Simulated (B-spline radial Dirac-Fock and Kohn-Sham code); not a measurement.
# Core and valence levels of Fr⁵⁸⁺

System: francium as Fr⁵⁸⁺, 1s2 2s2 2p6 3s2 3p6 3d10 4s1; nuclear rms radius 5.6951 fm (A = 223).

Input of the calculation (task.json; shells as n, l, electrons):

```json
{"items": [{
  "Z": 87,
  "q": 58,
  "cfg": [[1, 0, 2], [2, 0, 2], [2, 1, 6], [3, 0, 2], [3, 1, 6], [3, 2, 10], [4, 0, 1]],
  "A": 223,
  "rrms": 5.6951,
  "do": ["binding"]
}]}
```

Command: `python xray_run.py task.json out`

Calculated with an atomic code on a B-spline grid, using Dirac-Fock ΔSCF + Breit + QED. The model has no electron correlation. Energies are counted from the vacuum level. Subshells whose hole state is unreliable or did not converge are left out.

All terms are in eV, carry their sign (relaxation lowers the binding energy) and add up to the binding energy; ⟨r⟩ is the mean radius of the orbital in the initial state.

```
  subshell  −ε (Koopmans)  relaxation    Breit  self-energy  vacuum polarisation  binding energy  ⟨r⟩ (bohr)
    K (1s)       105333.1      -58.06  -394.03      -273.73                63.09        104670.3       0.015
   L1 (2s)        22202.4      -21.77   -48.70       -43.46                 9.54         22098.0       0.061
L2 (2p1/2)        21484.4      -24.97   -79.78        -2.84                 0.91         21377.7       0.050
L3 (2p3/2)        18555.5      -20.64   -44.82        -3.99                -0.28         18485.8       0.059
M2 (3p1/2)         7615.8       -4.05   -17.59        -1.04                 0.25          7593.3       0.147
M3 (3p3/2)         6911.8       -3.10    -9.63        -1.18                -0.08          6897.8       0.163
M4 (3d3/2)         6427.1       -4.58    -8.43         0.57                -0.09          6414.6       0.141
M5 (3d5/2)         6279.4       -4.12    -5.86         0.19                -0.08          6269.6       0.145
   N1 (4s)         3912.9       -0.25    -3.77        -3.67                 0.79          3906.0       0.309
```

For the deepest level, K (1s), the Breit terms make up -0.376 % of the binding energy, QED -0.201 % and orbital relaxation -0.055 %.

Spin-orbit splittings: 2p 2891.9 eV, 3p 695.6 eV, 3d 145.0 eV.

Going to the tabulated ground configuration of the next ion removes an electron from N1 (4s), computed at 3906.0 eV. NIST lists 3907 ± 4 eV as the ionisation energy of this species (semi-empirical), +0.97 eV from the computed value, within the stated uncertainty.
